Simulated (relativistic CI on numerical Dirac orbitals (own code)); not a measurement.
**Forbidden transitions in Mt LXXXIII**

Method of calculation: Dirac-Coulomb-Breit CI, separate exchange-only KLI orbitals for each configuration, model QED, unscaled Slater integrals (own radial code, finite nucleus).

CI space (outside the closed core [Ne]): 3s2 3p6 3d9, 3s2 3p5 3d10, 3s 3p6 3d10, 3s2 3p6 3d8 4s, 3s2 3p6 3d8 4p, 3s2 3p6 3d8 4d, 3s2 3p4 3d10 4s, 3s2 3p5 3d9 4s, 3s2 3p6 3d8 4f, 3s2 3p6 3d7 4s2, 3s2 3p4 3d10 4p, 3s2 3p5 3d9 4p, 3s2 3p4 3d10 4d, 3s2 3p6 3d7 4s 4p, 3s 3p5 3d10 4s, 3s2 3p6 3d7 4s 4d. Levels of other configurations are missing.

```tsv
λ vac (nm)	Lower	Upper	Type	A (s⁻¹)	E lower (eV)	E upper (eV)
0.23106	3s2 3p6 3d9 2D_5/2 [1]	3s2 3p6 3d8 4d 2D_5/2 [104]	E2	2.38e+11	0.00	5366.00
0.23203	3s2 3p6 3d9 2D_3/2 [2]	3s2 3p6 3d8 4d 2P_3/2 [174]	E2	2.55e+11	420.20	5763.74
0.23210	3s2 3p6 3d9 2D_3/2 [2]	3s2 3p6 3d8 4d 2F_7/2 [171]	E2	3.12e+11	420.20	5762.05
0.23220	3s2 3p6 3d9 2D_5/2 [1]	3s2 3p6 3d8 4d 2P_3/2 [93]	E2	5.83e+11	0.00	5339.57
0.23224	3s2 3p6 3d9 2D_3/2 [2]	3s2 3p6 3d8 4d 2D_5/2 [170]	E2	4.57e+11	420.20	5758.89
0.23260	3s2 3p6 3d9 2D_5/2 [1]	3s2 3p6 3d8 4d 2F_7/2 [88]	E2	2.48e+11	0.00	5330.29
0.23274	3s2 3p6 3d9 2D_3/2 [2]	3s2 3p6 3d8 4d 4D_7/2 [166]	E2	1.34e+11	420.20	5747.45
0.23282	3s2 3p6 3d9 2D_5/2 [1]	3s2 3p6 3d8 4d 2D_5/2 [85]	E2	2.70e+11	0.00	5325.40
0.23302	3s2 3p6 3d9 2D_5/2 [1]	3s2 3p6 3d8 4d 4F_9/2 [80]	E2	4.24e+11	0.00	5320.75
0.23340	3s2 3p6 3d9 2D_5/2 [1]	3s2 3p6 3d8 4d 2P_3/2 [75]	E2	2.61e+11	0.00	5312.19
0.24159	3s2 3p6 3d9 2D_5/2 [1]	3s2 3p5 3d9 4p 2P_1/2 [62]	E2	7.21e+11	0.00	5131.93
0.24165	3s2 3p6 3d9 2D_5/2 [1]	3s2 3p5 3d9 4p 2D_3/2 [61]	E2	3.31e+11	0.00	5130.74
0.24250	3s2 3p6 3d9 2D_5/2 [1]	3s2 3p5 3d9 4p 2F_7/2 [60]	E2	5.76e+11	0.00	5112.85
0.24267	3s2 3p6 3d9 2D_3/2 [2]	3s2 3p5 3d9 4p 2G_7/2 [109]	E2	6.28e+11	420.20	5529.47
0.24304	3s2 3p6 3d9 2D_5/2 [1]	3s2 3p5 3d9 4p 4P_5/2 [59]	E2	4.22e+11	0.00	5101.45
0.24346	3s2 3p6 3d9 2D_3/2 [2]	3s2 3p5 3d9 4p 4F_5/2 [107]	E2	3.49e+11	420.20	5512.85
0.24360	3s2 3p6 3d9 2D_5/2 [1]	3s2 3p5 3d9 4p 2P_3/2 [58]	E2	2.34e+11	0.00	5089.75
0.24364	3s2 3p6 3d9 2D_5/2 [1]	3s2 3p5 3d9 4p 2F_5/2 [57]	E2	2.69e+11	0.00	5088.80
0.24425	3s2 3p6 3d9 2D_5/2 [1]	3s2 3p5 3d9 4p 2G_9/2 [56]	E2	5.90e+11	0.00	5076.04
0.32228	3s2 3p6 3d9 2D_5/2 [1]	3s2 3p6 3d8 4s 2F_7/2 [6]	E2	1.76e+11	0.00	3847.05
```

Terms are leading LS components. Brackets give the number of a level in order of energy, since labels repeat. The list gives strong lines, with weight on those to low levels, among the lowest 200 of 924 levels, so that lines to higher ones, which can be the strongest, are missing. Levels whose partners in the same complex of configurations lie outside the list can be far off, and so can their lines. Rates are taken at the computed energies, electric ones in the length gauge.

At this charge energies of transitions that change n are usually good to better than 1 %, and those within a shell (Δn = 0) to a few per cent.

LS names give the leading component of a level, which can be under half, so a name can repeat, a term be missing and a line seem to break the LS rules.

Cost: the run behind this took 1.2 s of wall time on one thread (processor not recorded).
